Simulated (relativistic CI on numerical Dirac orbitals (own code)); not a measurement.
# Line list: Electric-dipole lines, Ac XXIII

Calculated at this level of theory: Dirac-Coulomb-Breit CI, separate exchange-only KLI orbitals for each configuration, QED by a radiative potential, unscaled Slater integrals (own radial code, finite nucleus).

Configuration list (outside the closed core [Kr] 4d10): 4f14.5s2.5p5, 4f14.5s.5p6, 4f14.5s2.5p4.5d, 4f14.5s.5p5.5d, 4f14.5s2.5p4.5f, 4f13.5s2.5p6, 4f14.5s.5p5.5f, 4f14.5s2.5p4.5g, 4f14.5s2.5p4.6s, 4f14.5p6.5d, 4f14.5s.5p4.5d2, 4f14.5s.5p5.5g, 4f14.5p5.5d2, 4f14.5p4.5d3, 4f14.5p4.5d2.5f, 4f13.5p6.5d2. Double excitations out of closed p, d and f shells are left out; levels of such configurations are missing from the list, as are those of other unlisted configurations, and high levels can miss mixing partners. These lack a partner that the ground configuration has and come out too high: 4f14.5s2.5p4.5g, 4f14.5s2.5p4.6s.

```tsv
λ vac (Å)	Lower	Upper	A (s⁻¹)	gf	Branching (%)
58.004	4f14.5s2.5p5 2P°_3/2 [1]	4f14.5s2.5p4.6s 2P_3/2 [43]	9.68e+11	1.95e+00	100.0
80.712	4f14.5s2.5p5 2P°_3/2 [1]	4f14.5s2.5p4.5d 2D_5/2 [26]	8.80e+11	5.16e+00	100.0
80.936	4f14.5s2.5p5 2P°_3/2 [1]	4f14.5s2.5p4.5d 2P_3/2 [25]	1.27e+12	4.99e+00	99.6
81.278	4f14.5s2.5p5 2P°_3/2 [1]	4f14.5s2.5p4.5d 2S_1/2 [24]	1.64e+12	3.25e+00	99.6
81.363	4f14.5s2.5p5 2P°_3/2 [1]	4f14.5s2.5p4.5d 2D_5/2 [23]	5.65e+11	3.37e+00	100.0
81.673	4f14.5s2.5p5 2P°_1/2 [2]	4f14.5s2.5p4.5d 2D_3/2 [36]	1.16e+12	4.63e+00	100.0
96.641	4f14.5s2.5p4.5d 2D_3/2 [7]	4f14.5s2.5p4.5f 2F°_5/2 [59]	4.41e+11	3.70e+00	60.6
97.280	4f14.5s2.5p4.5d 4D_5/2 [4]	4f14.5s.5p5.5d 2F°_7/2 [48]	3.33e+11	3.78e+00	52.2
98.531	4f14.5s2.5p4.5d 2G_7/2 [18]	4f14.5s2.5p4.5f 2H°_9/2 [76]	5.05e+11	7.35e+00	88.7
98.570	4f14.5s2.5p4.5d 4F_7/2 [6]	4f14.5s.5p5.5d 2F°_7/2 [48]	2.79e+11	3.25e+00	43.8
98.752	4f14.5s2.5p4.5d 4F_7/2 [6]	4f14.5s2.5p4.5f 2G°_9/2 [47]	4.71e+11	6.88e+00	82.9
101.32	4f14.5s2.5p4.5d 2F_7/2 [8]	4f14.5s2.5p4.5f 2G°_9/2 [52]	4.72e+11	7.27e+00	62.1
101.86	4f14.5s2.5p4.5d 2D_5/2 [11]	4f14.5s2.5p4.5f 2F°_7/2 [60]	4.78e+11	5.94e+00	53.9
103.39	4f14.5s2.5p4.5d 4D_7/2 [19]	4f14.5s2.5p4.5f 4G°_9/2 [74]	5.45e+11	8.74e+00	93.9
104.42	4f14.5s2.5p4.5d 4F_9/2 [10]	4f14.5s2.5p4.5f 4G°_11/2 [49]	5.05e+11	9.90e+00	100.0
104.46	4f14.5s2.5p4.5d 2G_9/2 [22]	4f14.5s2.5p4.5f 2H°_11/2 [79]	4.95e+11	9.72e+00	99.9
105.56	4f14.5s2.5p5 2P°_1/2 [2]	4f14.5s2.5p4.5d 2P_1/2 [29]	1.03e+12	3.45e+00	97.0
109.60	4f14.5s2.5p5 2P°_1/2 [2]	4f14.5s2.5p4.5d 2D_3/2 [28]	5.39e+11	3.88e+00	87.1
111.67	4f14.5s2.5p5 2P°_3/2 [1]	4f14.5s2.5p4.5d 2D_5/2 [13]	4.33e+11	4.86e+00	100.0
113.53	4f14.5s2.5p5 2P°_3/2 [1]	4f14.5s2.5p4.5d 2D_3/2 [12]	3.18e+11	2.46e+00	100.0
```

Terms are leading LS components. Brackets give the number of a level in order of energy, since labels repeat. The list gives strong lines, with weight on those to low levels, without lines whose two gauges differ by over a factor of 2.5, among the lowest 200 of 1912 levels, so that lines to higher ones, which can be the strongest, are missing. Levels whose partners in the same complex of configurations lie outside the list can be far off, and so can their lines. Rates are taken at the computed energies, electric ones in the length gauge.

At this charge energies of transitions that change n are usually good to better than 1 %, and those within a shell (Δn = 0) to a few per cent.

LS names give the leading component of a level, which can be under half, so a name can repeat, a term be missing and a line seem to break the LS rules.

The calculation behind this took 1.8 s on one thread of Arm Neoverse V2. The host was shared with other jobs, which can slow a run.
